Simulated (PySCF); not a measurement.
Computed with B3LYP-D3(BJ)/def2-TZVP run with PySCF. Gas-phase values, no solvent. 

Reference species (SMILES): `[AlH2][Ge][Cl]` (neutral, multiplicity 3).

```
Quantity        Value
-------------  ------
dipole moment  1.91 D
```

After one change: the dipole moment falls to 1.45 D. The new species is also neutral and was also run with multiplicity 3.

Q: Name the change that produced these shifts. The new species is one of these.
A. `[BH2][Ge][Cl]`
B. `O=[CH][Ge][Cl]`
C. `C=[CH][Ge][Cl]`
D. `N#[C][Ge][Cl]`

A: A, `[BH2][Ge][Cl]`
